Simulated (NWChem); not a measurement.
```
                     SMILES    formula       geometry optimised at
-  ------------------------  ---------  --------------------------
A   [OH][Nb]([OH])([F])=[S]   NbH2SO2F               PBE0/def2-SVP
B            [OH][TiH2][OH]     TiH4O2  B3LYP/6-31G* (spherical d)
C  [NH2][Mo](=[O])(=[O])[F]   MoNH2O2F               PBE0/def2-SVP
D      [OH][Al]([Cl])[GeH3]  AlGeH4OCl         PBE-D3(BJ)/def2-SVP
```

### Question
Rank by dipole moment, lowest first, as NWChem gives it at Hartree-Fock/def2-SVP; def2 core potentials past Kr. Flexible species stand in one conformer each, which need not be the lowest.

### Answer
D (0.86 D), A (2.63 D), B (3.61 D), C (4.28 D)
